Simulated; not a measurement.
Reactions of C$_{2}$H$_{8}$SiSn (`C=C[SiH2][SnH3]`).

Gas-phase electronic energies from the program, PBE0-D4/def2-TZVP geometries. CCSD(T)/CBS is the MP2 limit (def2-TZVPP, def2-QZVPP) plus CCSD(T) − MP2 in def2-TZVPP, frozen cores. This one scheme is used for every species. def2 core potentials past Kr. For I, Sn outer-core shells are correlated without core-valence functions, which leaves a few kJ/mol of doubt a bond. Each species was taken in one conformer, which may not be the lowest. Close contacts that the SMILES don't draw, and that count in the energies: Sn···O 2.65 Å in `CC(=O)[O][SnH3]`.

Task: Order these by ΔE at CCSD(T)/CBS, lowest first. (An estimate is asked.)
A. `C=C[SiH2][SnH3]` + `CCS` → `C=CSCC` + `[SiH3][SnH3]`
B. `C=C[SiH2][SnH3]` + H₂S → `[SH][SnH3]` + `C=C[SiH3]`
C. `C=C[SiH2][SnH3]` + `S[SiH](Cl)Cl` → `C=C[SiH2]S[SiH](Cl)Cl` + `[SnH4]`
D. `C=C[SiH2][SnH3]` + HI → `C=C[SiH2]I` + `[SnH4]`
E. `C=C[SiH2][SnH3]` + SiH₄ → `[SiH3][SiH2][SnH3]` + `C=C`
F. `C=C[SiH2][SnH3]` + `CC(=O)O` → `CC(=O)[O][SnH3]` + `C=C[SiH3]`
G. `C=C[SiH2][SnH3]` → `C=[CH][SnH3]` + `[SiH2]`

Result: D (-61.2 kJ/mol), C (-42.9 kJ/mol), B (-30.2 kJ/mol), F (-20.2 kJ/mol), E (-9.6 kJ/mol), A (+25.6 kJ/mol), G (+282.3 kJ/mol).

Largest T1 diagnostic: 0.016, for `CC(=O)[O][SnH3]`.

Wall-clock times of runs on species here: PBE0-D4/def2-TZVP vibrational analysis (16 runs), 0.9 s to 2.5 min each. They ran on 2 to 4 threads of various AMD EPYC, Arm Neoverse and Intel Xeon processors (where recorded). Some shared hosts; development build.
